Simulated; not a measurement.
`B[SiH](F)Cl` + `O[SiH3]` → `B[SiH](Cl)O[SiH3]` + H–F at 500 K and 1 bar (ligand exchange at the Si–F bond).

Isolated molecules relaxed with PBE0-D4/def2-TZVP; ΔE leaves out vibrations. CCSD(T)/CBS adds triple-zeta CCSD(T) − MP2 to the extrapolated MP2 energy (def2 sets, frozen cores). This one scheme is used for every species. One conformer a species, not always the lowest.

| species | CCSD(T)/CBS energy (Eh) | H − E (kJ/mol) | S (J/(mol·K)) |
| --- | --- | --- | --- |
| `B[SiH](F)Cl` | -875.32432 | 126.1 | 374.3 |
| `O[SiH3]` | -366.69042 | 127.4 | 292.9 |
| `B[SiH](Cl)O[SiH3]` | -1141.61292 | 215.7 | 481.6 |
| H–F | -100.39570 | 39.4 | 188.7 |

H − E and S are ideal-gas, rigid-rotor, harmonic terms from PBE0-D4/def2-TZVP, for one conformer and one mirror image of each species. 1 Eh = 2625.50 kJ/mol, R = 8.31446 J/(mol·K).

Question: By hand: ΔE, ΔH, ΔS and ΔG.

Answer: ΔE = (-1141.61292) + (-100.39570) − (-875.32432) − (-366.69042) = 0.00612 Eh = 16.1 kJ/mol. Δ(H − E) = 215.7 + 39.4 − 126.1 − 127.4 = 1.6, so ΔH = 17.7 kJ/mol. ΔS = 481.6 + 188.7 − 374.3 − 292.9 = 3.1 J/(mol·K). ΔG = 17.7 − 500 × (3.1)/1000 = 16.1 kJ/mol.

Question: By hand: the equilibrium constant, and the temperature at which ΔG would vanish if ΔH and ΔS stayed fixed.

Answer: log₁₀ K = −ΔG/(RT ln 10) = -1.7. ΔG = 0 at ΔH/ΔS = 5710 K, far beyond where these terms or the molecules hold.

The number of gas molecules stays the same, so ΔS is small and ΔH decides. A doubt of 5 kJ/mol in ΔE shifts log₁₀ K by 0.5 here. Other conformers and mirror images would add mixing entropy, several J/(mol·K) or more a flexible species. Modes under 60 cm⁻¹, often nearly free rotors, make the harmonic entropy too high. These are equilibria of isolated gas molecules and say nothing of rates. Largest T1 diagnostic: 0.011 (customary marks: 0.02 for closed shells, 0.045 for open ones).

Wall times of runs on species here (2 to 11 atoms): PBE0-D4/def2-TZVP relaxation (4 runs), 0.76 s to 2.1 min each; PBE0-D4/def2-TZVP vibrational analysis (4 runs), 1.2 s to 2.5 min each. They ran on 2 to 4 threads of Arm Neoverse V2 (where recorded). Some hosts were shared, so the times are rough. The program was a development build.
